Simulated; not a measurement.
U25+, 67 electrons, occupied as [Kr] 4d10 4f14 5s2 5p5.

All-electron calculation, Dirac Kohn-Sham, PBE, spin-unpolarised, spherical densities, point nucleus; open shells are shared between the two j in proportion to 2j + 1. Program: a radial shooting solver on a logarithmic mesh with Libxc functionals.

Energy parts (eV):
total: -757520.02
kinetic: 931147.71
electron-nucleus: -1915191.25
Hartree: 238884.05
exchange-correlation: -12360.53

Orbitals (lengths in bohr, moments of r in powers of bohr; r(90%) holds 90 % of the orbital's charge):
orbital,occ.,eigenvalue (eV),<1/r>,<r>,<r^4>,r(90%),small-component weight
1s1/2,2,-116475.2,123.1,0.01364,1.953e-07,0.0253,1.28e-01
2s1/2,2,-22268.22,31.10,0.05648,0.00002650,0.0894,3.01e-02
2p1/2,2,-21490.51,30.97,0.04575,0.00001518,0.0774,3.02e-02
2p3/2,4,-17659.32,22.79,0.05598,0.00002868,0.0910,2.55e-02
3s1/2,2,-6082.203,11.32,0.1470,0.0009404,0.217,1.03e-02
3p1/2,2,-5730.563,11.20,0.1381,0.0007981,0.209,1.03e-02
3p3/2,4,-4845.898,9.042,0.1565,0.001268,0.234,8.92e-03
3d3/2,4,-4292.781,8.946,0.1349,0.0008009,0.210,8.81e-03
3d5/2,6,-4113.117,8.510,0.1403,0.0009144,0.217,8.47e-03
4s1/2,2,-1996.164,4.870,0.3183,0.01874,0.456,3.78e-03
4p1/2,2,-1837.651,4.757,0.3165,0.01902,0.459,3.68e-03
4p3/2,4,-1604.091,4.017,0.3520,0.02867,0.508,3.16e-03
4d3/2,4,-1352.447,3.845,0.3476,0.02952,0.514,2.96e-03
4d5/2,6,-1309.056,3.694,0.3580,0.03297,0.528,2.84e-03
4f5/2,6,-978.5217,3.445,0.3434,0.03250,0.529,2.51e-03
4f7/2,8,-966.9594,3.389,0.3484,0.03419,0.536,2.46e-03
5s1/2,2,-868.7468,2.305,0.6297,0.2658,0.880,1.39e-03
5p1/2,1.66667,-803.1462,2.217,0.6457,0.2985,0.907,1.32e-03
5p3/2,3.33333,-735.6190,1.967,0.7019,0.4131,0.983,1.18e-03

The highest occupied level is 5p3/2 at -735.62 eV. The density falls to 0.001 e/bohr^3 at r = 1.54 bohr. For comparison, the ionisation energy in NIST's Atomic Spectra Database is 770 eV (theoretical). In exact Kohn-Sham theory the highest level is minus the ionisation energy; the functional's error, spin-orbit coupling or QED terms that a run lacks, the filling of open shells and the uncertainty of a tabulated value can all part the two.

Beside tabulated values, note that spin-unpolarised runs miss the spin-polarisation part of the exchange energy of open shells.

Timing: the run behind this took 0.14 s (wall time) on one thread (processor not recorded).
